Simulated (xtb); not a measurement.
xtb input (GFN2-xTB):

```bash
xtb mol.xyz --gfn 2 --ohess tight --chrg -1 --uhf 0
```
mol.xyz:
```
5

C     -1.37619341     0.18270098    -0.04523784
C     -0.05635668     0.15387354    -0.03850646
C      1.10715299     0.22515888     0.02619382
O      2.32055730     0.24469715     0.09082379
H     -1.93449891    -0.79366473    -0.04928220
```

Output:

```
           -------------------------------------------------
          |                Calculation Setup                |
           -------------------------------------------------

           -------------------------------------------------
          |                 G F N 2 - x T B                 |
           -------------------------------------------------

        Reference                      10.1021/acs.jctc.8b01176
      * Hamiltonian:
        H0-scaling (s, p, d)           1.850000    2.230000    2.230000
        zeta-weighting                 0.500000
      * Dispersion:
        s8                             2.700000
        a1                             0.520000
        a2                             5.000000
        s9                             5.000000
      * Repulsion:
        kExp                           1.500000    1.000000
        rExp                           1.000000
      * Coulomb:
        alpha                          2.000000
        third order                    shell-resolved
        anisotropic                    true
        a3                             3.000000
        a5                             4.000000
        cn-shift                       1.200000
        cn-exp                         4.000000
        max-rad                        5.000000

          ...................................................
          :                      SETUP                      :
          :.................................................:
          :  # basis functions                  17          :
          :  # atomic orbitals                  17          :
          :  # shells                            9          :
          :  # electrons                        20          :
          :  max. iterations                   250          :
          :  Hamiltonian                  GFN2-xTB          :
          :  restarted?                      false          :
          :  GBSA solvation                  false          :
          :  PC potential                    false          :
          :  electronic temp.          300.0000000     K    :
          :  accuracy                    1.0000000          :
          :  -> integral cutoff          0.2500000E+02      :
          :  -> integral neglect         0.1000000E-07      :
          :  -> SCF convergence          0.1000000E-05 Eh   :
          :  -> wf. convergence          0.1000000E-03 e    :
          :  Broyden damping             0.4000000          :
          :  net charge                         -1          :
          :  unpaired electrons                  0          :
          ...................................................

 iter      E             dE          RMSdq      gap      omega  full diag
   1    -11.2222856 -0.112223E+02  0.958E+00    0.99       0.0  T
   2    -11.2316356 -0.935001E-02  0.620E+00    0.88       1.0  T
   3    -11.1541971  0.774385E-01  0.398E+00    0.86       1.0  T
   4    -11.2539100 -0.997129E-01  0.147E+00    0.91       1.0  T
   5    -11.2579986 -0.408858E-02  0.352E-01    0.90       1.0  T
   6    -11.2580298 -0.312091E-04  0.221E-01    0.90       1.0  T
[...]
   full:       -0.862      -0.583      -0.039       2.647
molecular quadrupole (traceless):
                xx          xy          yy          xz          yz          zz
 q only:      -13.389      -2.177       6.420      -0.609      -0.077       6.969
  q+dip:      -12.716       0.119       6.208      -0.497      -0.005       6.508
   full:      -14.697       0.080       6.068      -0.604      -0.093       8.629

           -------------------------------------------------
          |                Geometry Summary                 |
           -------------------------------------------------

      molecular mass/u    :       53.0395534
   center of mass at/Å    :        0.6058143       0.1772618       0.0188220
  moments of inertia/u·Å² :        0.1410842E+01   0.1134107E+03   0.1148215E+03
rotational constants/cm⁻¹ :        0.1194863E+02   0.1486423E+00   0.1468160E+00

 * 1 selected distances

     #   Z          #   Z                                           value/Å
     2   6 C        3   6 C                                       1.2630424 (max)

 * 1 distinct bonds (by element types)

   Z      Z             #   av. dist./Å        max./Å        min./Å
   6 C    6 C           1     1.2630424     1.2630424     1.2630424

           -------------------------------------------------
          |               Frequency Printout                |
           -------------------------------------------------
 projected vibrational frequencies (cm⁻¹)
eigval :       -0.00    -0.00    -0.00    -0.00    -0.00     0.00
eigval :      219.05   254.38   302.96   608.86   954.70  1098.74
eigval :     1504.13  2176.11  2476.94
 reduced masses (amu)
   1: 11.42   2:  9.18   3: 13.35   4: 12.35   5: 12.21   6: 14.30   7: 10.53   8: 11.43
   9: 12.36  10:  8.71  11:  9.87  12:  7.08  13: 12.10  14: 12.36  15:  1.87
 IR intensities (km·mol⁻¹)
   1: 10.24   2:  7.51   3:  9.87   4: 13.43   5: 16.99   6: 10.67   7:  6.80   8:  7.92
   9: 15.13  10: 34.23  11: 82.22  12: 32.33  13:265.23  14:751.42  15:867.95
 Raman intensities (Ä⁴*amu⁻¹)
   1:  0.00   2:  0.00   3:  0.00   4:  0.00   5:  0.00   6:  0.00   7:  0.00   8:  0.00
   9:  0.00  10:  0.00  11:  0.00  12:  0.00  13:  0.00  14:  0.00  15:  0.00
 output can be read by thermo (or use thermo option).
 writing <g98.out> molden fake output.
 recommended (thermochemical) frequency scaling factor: 1.0
           -------------------------------------------------
          |             Thermodynamic Functions             |
           -------------------------------------------------

cs  symmetry found (for desy threshold:  0.10E+00) used in thermo

          ...................................................
          :                      SETUP                      :
          :.................................................:
          :  # frequencies                           9      :
          :  # imaginary freq.                       0      :
Note: The following floating-point exceptions are signalling: IEEE_DENORMAL
normal termination of xtb
          :  linear?                             false      :
          :  only rotor calc.                    false      :
          :  symmetry                               cs      :
          :  rotational number                       1      :
          :  scaling factor                  1.0000000      :
          :  rotor cutoff                   50.0000000 cm⁻¹ :
          :  imag. cutoff                  -20.0000000 cm⁻¹ :
          :.................................................:

    mode    ω/cm⁻¹     T·S(HO)/kcal·mol⁻¹    T·S(FR)/kcal·mol⁻¹   T·S(vib)
   ------------------------------------------------------------------------
       1    219.05    -0.58644 ( 99.73%)    -0.61862 (  0.27%)    -0.58652
       2    254.38    -0.50687 ( 99.85%)    -0.57437 (  0.15%)    -0.50697
   ------------------------------------------------------------------------

   temp. (K)  partition function   enthalpy   heat capacity  entropy
                                   cal/mol     cal/K/mol   cal/K/mol   J/K/mol
 298.15  VIB   3.03                 1040.146      7.037      5.690
         ROT  0.104E+05              888.752      2.981     21.353
         INT  0.313E+05             1928.898     10.018     27.044
         TR   0.374E+27             1481.254      4.968     37.811
         TOT                        3410.1519    14.9863    64.8545   271.3513

       T/K    H(0)-H(T)+PV         H(T)/Eh          T*S/Eh         G(T)/Eh
   ------------------------------------------------------------------------
    298.15    0.543442E-02    0.272954E-01    0.308145E-01   -0.351906E-02
   ------------------------------------------------------------------------

         :::::::::::::::::::::::::::::::::::::::::::::::::::::
         ::                  THERMODYNAMIC                  ::
         :::::::::::::::::::::::::::::::::::::::::::::::::::::
         :: total free energy         -11.041499711917 Eh   ::
         ::.................................................::
         :: total energy              -11.037980653526 Eh   ::
         :: zero point energy           0.021860988659 Eh   ::
         :: G(RRHO) w/o ZPVE           -0.025380047049 Eh   ::
         :: G(RRHO) contrib.           -0.003519058390 Eh   ::
         :::::::::::::::::::::::::::::::::::::::::::::::::::::

optimized geometry written to: xtbopt.xyz

           -------------------------------------------------
          | TOTAL ENERGY              -11.037980653526 Eh   |
          | TOTAL ENTHALPY            -11.010685241886 Eh   |
          | TOTAL FREE ENERGY         -11.041499711917 Eh   |
          | GRADIENT NORM               0.000238448406 Eh/α |
          | HOMO-LUMO GAP               0.977483602197 eV   |
           -------------------------------------------------

------------------------------------------------------------------------
------------------------------------------------------------------------
 total:
 SCF:
 ANC optimizer:
 analytical hessian:
```

It need not be the lowest isomer of its formula. Whether it binds its extra electron was not tested at this geometry.
